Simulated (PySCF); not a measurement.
# Löwdin shares of the frontier orbitals

Species: CH10OSi3.
Z-matrix (Å and degrees, PBE0-D3(BJ)/def2-SVP geometry), rows numbered from 1:
```
C 
Si  1  1.8867
Si  2  2.3495  1  110.35
O   3  1.6664  2  111.30  1  -179.25
Si  4  1.6568  3  143.36  2   -50.00
H   1  1.1006  2  110.70  3  -179.39
H   1  1.1007  2  110.85  3    60.64
H   1  1.1007  2  110.83  3   -59.44
H   2  1.4992  1  110.29  3   120.29
H   2  1.4982  1  110.50  3  -121.21
H   3  1.4942  2  110.81  1   -59.34
H   3  1.4999  2  109.31  1    59.29
H   5  1.4896  4  108.44  3   170.89
H   5  1.4945  4  110.49  3   -69.13
H   5  1.4956  4  110.22  3    51.01
```

Method: PySCF 2.14.0, density-fitted response routines, TDDFT PBE0/def2-SVPD, vertical, gas phase, core orbitals frozen in the response.

Kohn–Sham orbitals with the atoms that hold most of them (Löwdin shares over 4%, at most four atoms; ? is withheld):

```tsv
orbital	ε (eV)	atoms
LUMO+2	0.58	Si2 29%, Si3 28%, H9 9%, H11 8%
LUMO+1	0.39	Si2 24%, Si3 16%, Si5 13%, C1 9%
LUMO	-0.60	?
HOMO	-7.65	?
HOMO-1	-8.65	O4 32%, Si3 15%, Si5 13%, H14 10%
HOMO-2	-9.24	Si5 23%, H15 20%, O4 13%, Si2 11%
HOMO-3	-9.35	C1 35%, Si2 29%, H9 15%, H7 6%
```

(1) Which atoms hold the HOMO, and with what shares?

(2) Give the leading atoms of the LUMO.

(3) How does S1 compare with the orbital gap of 7.06 eV?

(4) One configuration dominates each of S1, S2 and S3. Which, and how do the shares of the two leading atoms of either orbital change from the occupied to the empty one?

Results:

(1) Si2 (bonded to C, Si and 2 H) 26%; Si3 (bonded to O, Si and 2 H) 25%; O4 (bonded to 2 Si) 18%; C1 (bonded to Si and 3 H) 6%. By element: silicon 51% or more, oxygen 18%, carbon 6%.

(2) Si3 (bonded to O, Si and 2 H) 23%; Si2 (bonded to C, Si and 2 H) 15%; Si5 (bonded to O and 3 H) 12%; O4 (bonded to 2 Si) 10%. By element: silicon 50%, oxygen 10%.

(3) S1 is at 5.82 eV (f = 0.013), 1.24 eV below the gap, made of HOMO→LUMO (98%). 

(4) 
- S1 (5.82 eV, f 0.013), HOMO→LUMO (98%): Si2 26% → 15%, Si3 25% → 23%
- S2 (6.73 eV, f 0.0009), HOMO-1→LUMO (96%): O4 32% → 10%, Si3 15% → 23%, Si2 at most 11% → 15%
- S3 (6.92 eV, f 0.0038), HOMO→LUMO+1 (95%): Si2 26% → 24%, Si3 25% → 16%

One conformer stands for the species.

The TDDFT PBE0/def2-SVPD run behind this (15 atoms in its input) took 60 s (wall time) on one thread (processor not recorded).
